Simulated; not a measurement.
Reactions of `C[Si](N)(F)BO`.

Program: an electronic-structure code. Geometries: PBE0-D4/def2-TZVP. ΔE: electronic, gas phase. CBS: MP2 limit from def2 TZ/QZ plus the TZ coupled-cluster correction, frozen cores. This one scheme is used for every species. DFT in def2-TZVPP. B3LYP here is the variant with VWN-RPA as its local correlation; programs differ in this. For Br outer-core shells are correlated without core-valence functions, which leaves a few kJ/mol of doubt a bond. Scalar relativity is left out up to krypton. One conformer a species, not always the lowest. Close contacts that the SMILES don't draw, and that count in the energies: Br···B 2.32 Å in `BCBr`.

```csv
reaction,PBE-D4 (kcal/mol),B3LYP-D4 (kcal/mol),CCSD(T)/CBS(def2) (kcal/mol)
`C[Si](N)(F)BO` + `BSC=C` → `B[Si](C)(N)F` + `C=CSBO`,9.6,8.8,8.8
`C[Si](N)(F)BO` → `CBO[SiH](N)F`,-29.2,-34.1,-34.3
`C[Si](N)(F)BO` + BH₃ → `B[Si](C)(N)F` + `BO`,-2.4,-1.7,-1.8
`C[Si](N)(F)BO` → `NBOC[SiH2]F`,10.4,8.6,10.3
`C[Si](N)(F)BO` → `NC(F)([SiH3])BO`,73.3,76.9,80.6
`C[Si](N)(F)BO` + CH₄ → `C[Si](C)(N)F` + `BO`,-5.5,-7.1,-8.1
`C[Si](N)(F)BO` + H₂ → `B[Si](C)(N)F` + H₂O,30.8,30.3,28.5
`C[Si](N)(F)BO` + PH₃ → `C[Si](N)(F)P` + `BO`,-12.3,-12.3,-12.9
`C[Si](N)(F)BO` → `C[Si]F` + `NBO`,27.4,26.4,28.7
`C[Si](N)(F)BO` + `BCBr` → `OBCBr` + `B[Si](C)(N)F`,3.6,1.1,1.8
```

Largest T1 diagnostic: 0.014, for `BSC=C`.

Wall-clock times of runs on species here: PBE0-D4/def2-TZVP vibrational analysis (12 runs), 0.15 s to 2.5 min each. They ran on 2 to 4 threads of various AMD EPYC, Arm Neoverse and Intel Xeon processors (where recorded). Some shared hosts; development build.
